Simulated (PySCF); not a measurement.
Species: C5H15PSi.
Cartesian coordinates in Å at the PBE0-D3(BJ)/def2-SVP level; atoms count from 1:
```
atom  x, y, z in Å
C1    -2.3030    1.0314    0.0699
C2    -1.2474    0.0005   -0.3177
C3    -1.7500   -1.4156   -0.0611
P4     0.3360    0.3137    0.6373
C5     0.8363    1.9342   -0.1029
C6     1.5003   -0.8028   -0.2828
Si7    3.2876   -0.7270    0.3123
H8    -3.2551    0.8213   -0.4441
H9    -2.0055    2.0562   -0.1971
H10   -2.4983    1.0077    1.1547
H11   -1.0128    0.1119   -1.3934
H12   -1.9461   -1.5759    1.0117
H13   -1.0322   -2.1820   -0.3900
H14   -2.6923   -1.5959   -0.6035
H15    0.7888    1.9258   -1.2050
H16    1.8649    2.1754    0.2034
H17    0.1860    2.7354    0.2766
H18    1.1709   -1.8423   -0.1144
H19    1.4595   -0.6202   -1.3725
H20    3.3630   -1.0531    1.7684
H21    3.8789    0.6304    0.1004
H22    4.1167   -1.7147   -0.4462
```

Linear response at CAM-B3LYP/def2-SVPD (PySCF, frozen core in the response, non-relativistic).

Static isotropic polarisability: 117.42 au (17.40 Å³), principal values 98.3, 113.8, 140.2 au.

Task: What is the polarisability at 1064 nm and at the sodium D line?

Result: 118.54 au at 1064 nm (+1.0 %), 121.20 au at 589.3 nm (+3.2 %). The rise at 589.3 nm is 3.37 times that at 1064 nm; a pure ω² law gives 3.26. The lowest singlet lies at 197 nm, shorter than both wavelengths.

Task: What is the isotropic C6 coefficient between two such molecules, C6 = (3/π)∫α(iω)² dω?

Result: 5193 au (Eh·bohr⁶) by a ten-point quadrature over imaginary frequencies, which is 3100 eV·Å⁶ or 299 J·nm⁶/mol.

Task: Which effective excitation energy ω̄ makes London's formula C6 = (3/4)α²ω̄ exact here?

Result: ω̄ = 4·C6/(3α²) = 0.502 Eh = 13.7 eV. A one-pole form α(ω) = α/(1 − ω²/ω̄²) fitted to the 1064 nm value gives 12.0 eV. London's choice of the ionisation energy (8.36 eV, ΔSCF at the same level) gives C6 = 3180 au, 39 % too low.

Task: What three-body coefficient follows from the one-pole estimate C9 = (3/4)·α·C6?

Result: 457000 au. This is an estimate from the two numbers above, not a computed integral.

Task: What molar refraction at the D line follows from R = (4π/3)·N_A·α′, with α′ the polarisability volume?

Result: α′ = 17.96 Å³ gives R = 45.30 cm³/mol, for isolated, non-vibrating species.

Task: How anisotropic is the static polarisability, by Δα² = ½[(α1 − α2)² + (α2 − α3)² + (α3 − α1)²]?

Result: Δα = 36.7 au, or 0.31 of the isotropic value.

One conformer stands for the species.

Run time: the TDDFT CAM-B3LYP/def2-SVPD run behind this (22 atoms in its input) took 3.1 min of wall time on one thread of Intel Xeon Platinum 8488C, with a peak memory of 1.3 GiB. The host was shared with other jobs.
